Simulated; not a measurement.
Compare A (`NC(S)O[SiH3]`) with its isomer B (`CO[SiH](N)S`).

Calculated with an electronic-structure code (gas phase, PBE0-D4/def2-TZVP geometries, no zero-point term in ΔE). CCSD(T)/CBS is the MP2 limit (def2-TZVPP, def2-QZVPP) plus CCSD(T) − MP2 in def2-TZVPP, frozen cores. Functionals use def2-TZVPP. B3LYP here is the variant with VWN-RPA as its local correlation; programs differ in this. One conformer a species, not always the lowest.

Which is lower in electronic energy at CCSD(T)/CBS, and by how much? (An estimate is asked.)

The calculation gave: B, by 222.0 kJ/mol.

Give E(B) − E(A) in kJ/mol with ωB97M-V, CCSD/def2-TZVPP, CCSD(T)/def2-TZVPP, B3LYP, B3LYP-D4, PBE-D4, HF/def2-TZVPP. (Best estimate.)

Computed: ωB97M-V -218.6, CCSD/def2-TZVPP -219.3, CCSD(T)/def2-TZVPP -216.2, B3LYP -217.6, B3LYP-D4 -216.8, PBE-D4 -207.5, HF/def2-TZVPP -226.5. None reverses the order clearly.

Largest T1 diagnostic: 0.012.

From PBE to PBE0 (25 % exact exchange), in def2-TZVPP and without D4, E(B) − E(A) moves by −7.5 kJ/mol.

Wall-clock times of runs on species here (12 atoms): B97M-V/def2-TZVPP single point, 2.9 s; CCSD(T)/def2-TZVPP single point (2 runs), 59 s to 6.1 min each. They ran on 4 threads of AMD EPYC 9R45 or Arm Neoverse N1. The hosts were shared with other jobs. The program was a development build.
